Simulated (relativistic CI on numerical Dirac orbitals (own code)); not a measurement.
**Og¹⁰⁺: q coefficients and field-shift factors**

Calculated at this level of theory: Dirac-Coulomb-Breit CI, KLI orbitals optimised for each configuration, derivatives by finite differences, unscaled Slater integrals, QED left out (own radial code, finite nucleus).

Configurations in the expansion (outside the closed core [Xe] 4f14 5d10 5f14 6s2): 6p⁶6d⁶7s², 6p⁶6d⁸, 6p⁶6d⁶7s7p, 6p⁶6d⁷7s, 6p⁶6d⁷7p, 6p⁶6d⁷7d, 6p⁶6d⁶7s8s, 6p⁴6d⁸7s². Levels of other configurations are missing.

With x = (α/α₀)² − 1 an excitation energy changes as ω = ω₀ + qx; K = 2q/ω₀ is the relative enhancement. Terms are leading LS components, so labels can repeat. The field-shift factor is F = δν/δ⟨r²⟩ for the transition from the lowest level.

Lowest level 6p⁶6d⁸ ³F4.

```
       Level  ω₀ (cm⁻¹)  q (cm⁻¹)       K  F (GHz/fm²)
  6p⁶6d⁸ ¹D2     8823.9    -14160   -3.21          127
  6p⁶6d⁸ ³P0    32885.7     -7749  -0.471          104
  6p⁶6d⁸ ³F3    56580.4     44810    1.58          143
  6p⁶6d⁸ ³P2    65951.9     27090   0.822          308
  6p⁶6d⁸ ³P1    70189.0     20360    0.58          372
  6p⁶6d⁸ ¹G4    75248.1     33580   0.892          235
6p⁶6d⁷7s ⁵F5   115332.8   -505400   -8.76         4800
  6p⁶6d⁸ ³F2   121529.9     73710    1.21          422
6p⁶6d⁷7s ³F4   134582.6   -480200   -7.14         4580
6p⁶6d⁷7s ³P2   138707.6   -476900   -6.88         4540
6p⁶6d⁷7s ³D3   142190.8   -498800   -7.02         4770
6p⁶6d⁷7s ³D1   145035.7   -478200   -6.59         4560
  6p⁶6d⁸ ¹S0   152063.7     52850   0.695          585
6p⁶6d⁷7s ³D2   153301.3   -485000   -6.33         4670
6p⁶6d⁷7s ⁵F4   175655.6   -453500   -5.16         4840
6p⁶6d⁷7s ⁵F3   179811.5   -455900   -5.07         4930
6p⁶6d⁷7s ³G5   185867.4   -456700   -4.91         4880
6p⁶6d⁷7s ⁵P1   187841.9   -450500    -4.8         4870
6p⁶6d⁷7s ⁵P2   193343.8   -448400   -4.64         4780
6p⁶6d⁷7s ³F3   193449.1   -447200   -4.62         4800
6p⁶6d⁷7s ³H6   197680.3   -454400    -4.6         4870
6p⁶6d⁷7s ³F4   198130.3   -440000   -4.44         4740
6p⁶6d⁷7s ³P1   200647.7   -444600   -4.43         4790
```

At this charge energies of transitions that change n are usually good to better than 1 %, and those within a shell (Δn = 0) to a few per cent. Terms inside the open d or f shell come out 10 to 20 % too wide with unscaled integrals. Levels and lines within the n = 5 or 6 shells can be off by up to 10 % or somewhat more, and those that change n by about 2 %, since core polarisation is missing.
